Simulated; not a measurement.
All-electron atom: the lawrencium ion Lr2+ in [Rn] 5f14 7s1. All-electron calculation, Dirac Kohn-Sham, PBE, spin-unpolarised, spherical densities, finite nucleus; Fermi nuclear charge, rms radius 5.95 fm (estimated from 0.836 A^(1/3) + 0.57 fm). Program: a radial shooting solver on a logarithmic mesh with Libxc functionals.

Unscreened Slater integrals over Kohn-Sham orbitals (cm^-1). Large and small components are both included.

\begin{tabular}{lr}
integral & value \\ \hline
F0(7s1/2,7s1/2) & 65927 \\
F0(7s1/2,5f7/2) & 83266 \\
G3(7s1/2,5f7/2) & 4636.1 \\
F0(7s1/2,5f5/2) & 83500 \\
G3(7s1/2,5f5/2) & 4347.0 \\
F0(7s1/2,6p3/2) & 79321 \\
G1(7s1/2,6p3/2) & 11611 \\
F0(5f7/2,5f7/2) & 199220 \\
F2(5f7/2,5f7/2) & 98323 \\
F4(5f7/2,5f7/2) & 64165 \\
F6(5f7/2,5f7/2) & 47126 \\
F0(5f7/2,5f5/2) & 202420 \\
F2(5f7/2,5f5/2) & 100010 \\
F4(5f7/2,5f5/2) & 65322 \\
G2(5f7/2,5f5/2) & 99810 \\
G4(5f7/2,5f5/2) & 65216 \\
G6(5f7/2,5f5/2) & 47927 \\
F0(5f7/2,6p3/2) & 145940 \\
F2(5f7/2,6p3/2) & 59993 \\
G2(5f7/2,6p3/2) & 35424 \\
G4(5f7/2,6p3/2) & 26520 \\
F0(5f5/2,5f5/2) & 205770 \\
F2(5f5/2,5f5/2) & 101880 \\
F4(5f5/2,5f5/2) & 66629 \\
F0(5f5/2,6p3/2) & 147060 \\
F2(5f5/2,6p3/2) & 59141 \\
G2(5f5/2,6p3/2) & 33371 \\
G4(5f5/2,6p3/2) & 25224 \\
F0(6p3/2,6p3/2) & 125740 \\
F2(6p3/2,6p3/2) & 68639 \\
\end{tabular}

Cost: the calculation behind this took 0.15 s (wall time) on one thread (processor not recorded).
